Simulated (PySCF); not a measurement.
This PySCF input asks for the NMR shieldings of SMILES O=CC[CH2][GeH2][SiH2][SiH3], C₃H₁₂GeOSi₂; the geometry comes from GFN2-xTB.

```python
import basis_set_exchange as bse
import numpy as np
from pyscf import gto, dft
from pyscf.prop import nmr

atoms = """
O    -1.844421   -0.358082    1.611781
C    -2.116660    0.629947    0.987880
C    -1.668651    0.893860   -0.410700
C    -1.272609   -0.380419   -1.142095
Ge   -0.157882   -1.645312   -0.060293
Si    1.499358   -0.624747    1.253489
Si    2.709139    0.924406    0.020455
H    -2.716346    1.437841    1.449169
H    -0.803762    1.562149   -0.318805
H    -2.445336    1.450589   -0.942371
H    -0.723018   -0.112544   -2.045344
H    -2.176084   -0.899419   -1.465713
H     0.519981   -2.465315   -1.166832
H    -1.044976   -2.698778    0.550832
H     2.381272   -1.663921    1.798367
H     0.885137    0.017327    2.421568
H     3.264101    0.365236   -1.215009
H     3.827720    1.517682    0.754361
H     1.873234    2.058752   -0.408432
"""
names = dict.fromkeys(["O", "C", "Ge", "Si", "H"], "pcSseg-1")
basis = {el: gto.basis.parse(bse.get_basis(n, elements=[el], fmt="nwchem")) for el, n in names.items()}
mol = gto.M(atom=atoms, basis=basis, charge=0, verbose=0)
mf = dft.RKS(mol, xc="PBE0")
mf.grids.level = 2
mf.grids.alignment = dft.numint.BLKSIZE   # the property module wants whole blocks of grid points
mf.conv_tol = 1e-9
mf.kernel()

calc = nmr.RKS(mf)   # GIAO
C = mf.mo_coeff
Co = C[:, mf.mo_occ > 0]
resp = mf.gen_response(singlet=True, hermi=2)
def vind(x):   # induced exchange potential for any number of trial vectors
    d = np.einsum("pi,xij,qj->xpq", C, 2 * x.reshape(-1, C.shape[1], Co.shape[1]), Co, optimize=True)
    return np.einsum("xpq,pi,qj->xij", resp(d - d.transpose(0, 2, 1)), C, Co, optimize=True).ravel()
mo1, _ = nmr.rhf.solve_mo1(calc, with_cphf=vind)
sigma = calc.kernel(mo1)
for i, s in enumerate(sigma):   # ppm
    w = np.linalg.eigvalsh((s + s.T) / 2)
    print("%2d %-2s iso %8.1f  s11 %8.1f  s22 %8.1f  s33 %8.1f" % (i, mol.atom_pure_symbol(i), w.mean(), *w))
```

**Question.** Give the expected output.

**Answer.** 
```
 0 O  iso   -341.7  s11   -943.1  s22   -450.9  s33    368.9
 1 C  iso    -25.2  s11   -119.9  s22    -51.2  s33     95.5
 2 C  iso    142.6  s11    119.1  s22    139.4  s33    169.3
 3 C  iso    179.9  s11    173.4  s22    180.4  s33    186.0
 4 Ge iso   1564.1  s11   1499.7  s22   1515.6  s33   1677.0
 5 Si iso    467.5  s11    444.8  s22    474.5  s33    483.3
 6 Si iso    463.4  s11    451.7  s22    456.4  s33    482.2
 7 H  iso     21.6  s11     19.2  s22     20.3  s33     25.3
 8 H  iso     29.4  s11     24.4  s22     30.2  s33     33.6
 9 H  iso     28.7  s11     23.8  s22     27.0  s33     35.2
10 H  iso     30.8  s11     26.1  s22     28.8  s33     37.5
11 H  iso     30.7  s11     24.6  s22     28.7  s33     38.9
12 H  iso     27.8  s11     21.5  s22     22.3  s33     39.5
13 H  iso     27.0  s11     20.7  s22     21.3  s33     38.9
14 H  iso     28.2  s11     24.0  s22     25.6  s33     34.9
15 H  iso     28.5  s11     24.5  s22     27.1  s33     33.9
16 H  iso     28.2  s11     24.6  s22     26.4  s33     33.6
17 H  iso     28.1  s11     24.3  s22     25.2  s33     34.8
18 H  iso     28.3  s11     24.2  s22     27.8  s33     33.0
```

These numbers come from an equivalent density-fitted implementation of the same equations, which agrees with the script to about 0.01 ppm for H and up to a few tenths of a ppm for heavy atoms, so last digits may differ.

Relativistic effects, spin–orbit coupling among them, are left out; they matter for Ge and for the light atoms bonded to it.

Size and cost of the density-fitted run: 217 basis functions, 91 s wall time on 1 thread of an Arm Neoverse N1, shared host; peak memory 0.98 GiB.
